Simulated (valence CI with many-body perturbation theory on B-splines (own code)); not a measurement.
Values are calculated unless marked as measured or tabulated.
Mt38+: magnetic and hyperfine properties of the levels

Method: valence CI with perturbative core correlation (CI+MBPT): three valence electrons over a frozen Dirac-Fock core [Xe] 4f14, radial functions for each j: 9 s, 9 p, 10 d, 8 f, 5 g, 3 h, 1 i, with the one-electron correlation potential Σ1, the two-electron term Σ2, the three-electron term Σ3, Breit, model QED; selected CI, second order for the rest (own B-spline code, finite nucleus).

The last digits are not significant, and no measured levels were compared; by estimate large intervals hold to a few tenths of a per cent, small ones and those within an open d or f shell to about a per cent. Only levels of the ground parity were solved; by the run's estimate the other parity begins above the list, which can be wrong where configurations are misplaced.

A/g_I is the dipole constant over the nuclear g factor μ/I (μ in nuclear magnetons, uniformly magnetised nucleus), B/Q the quadrupole constant per barn. Both hold the static response of the core; the bare values leave it out. Large factors of s and p1/2 electrons are usually good to 5 to 10 %; those of open d and f shells near neutrality can be off by tens of per cent, and small factors of p3/2, d and f electrons come from cancelling terms and can be off by a factor of two or in sign, in half-filled shells by more. B is blank for J = 1/2, where it vanishes, and for nearly pure S terms. Energies count from the lowest level.

Levels are named by their leading jj configuration (3d3/2^4 stands for four electrons in 3d with j = 3/2), which in mixed levels can hold well under half, so a name can repeat and another be missing. Letters in brackets count levels of one name in rising energy.

| Level | E (eV) | g | A/g_I (MHz) | A/g_I bare | B/Q (MHz/b) | B/Q bare |
| --- | --- | --- | --- | --- | --- | --- |
| (5d3/2^3) J=3/2 | 0.00 | 0.752 | 34900 | 34100 | -28400 | -26500 |
| (5d3/2^2 5d5/2) J=5/2 [a] | 31.55 | 1.063 | 17300 | 18800 | -15700 | -14800 |
| (5d3/2^2 5d5/2) J=3/2 | 33.16 | 1.163 | 12300 | 14900 | -3400 | -3090 |
| (5d3/2^2 5d5/2) J=9/2 | 34.87 | 1.030 | 20100 | 21600 | 27600 | 24600 |
| (5d3/2^2 5d5/2) J=1/2 | 34.88 | 1.790 | -24300 | -17200 |  |  |
| (5d3/2^2 5d5/2) J=7/2 | 34.91 | 1.037 | 19400 | 21000 | 11200 | 9880 |
| (5d3/2^2 5d5/2) J=5/2 [b] | 42.13 | 1.214 | 9540 | 12500 | 45500 | 41300 |
| (5d3/2 5d5/2^2) J=7/2 [a] | 65.84 | 1.140 | 12400 | 14400 | -6210 | -5910 |
| (5d3/2 5d5/2^2) J=9/2 | 67.54 | 1.135 | 13600 | 15800 | 4960 | 3920 |
| (5d3/2 5d5/2^2) J=3/2 [a] | 68.69 | 1.105 | 16000 | 18100 | -25000 | -22800 |
| (5d3/2 5d5/2^2) J=1/2 | 69.61 | 1.539 | -13400 | -9070 |  |  |
| (5d3/2 5d5/2^2) J=5/2 [a] | 69.73 | 1.333 | 170 | 3390 | 28100 | 25600 |
| (5d3/2 5d5/2^2) J=11/2 | 70.46 | 1.087 | 16200 | 18100 | 53300 | 48800 |
| (5d3/2 5d5/2^2) J=7/2 [b] | 72.87 | 1.082 | 17000 | 18900 | 11700 | 11100 |
| (5d3/2 5d5/2^2) J=5/2 [b] | 72.87 | 1.079 | 17700 | 19800 | -10200 | -9360 |
| (5d3/2 5d5/2^2) J=3/2 [b] | 79.03 | 0.858 | 31100 | 31600 | 36100 | 33200 |
| (5d5/2^3) J=9/2 | 101.81 | 1.177 | 10000 | 12300 | 2080 | 1970 |
| (5d5/2^3) J=3/2 | 105.57 | 1.169 | 10300 | 12500 | 846 | 788 |
| (5d5/2^3) J=5/2 | 108.70 | 1.179 | 10000 | 12300 | 1850 | 1750 |

Cost: the run behind this took 80 s of wall time on one thread of Intel Xeon Platinum 8488C (Sapphire Rapids). The host was shared with other jobs.
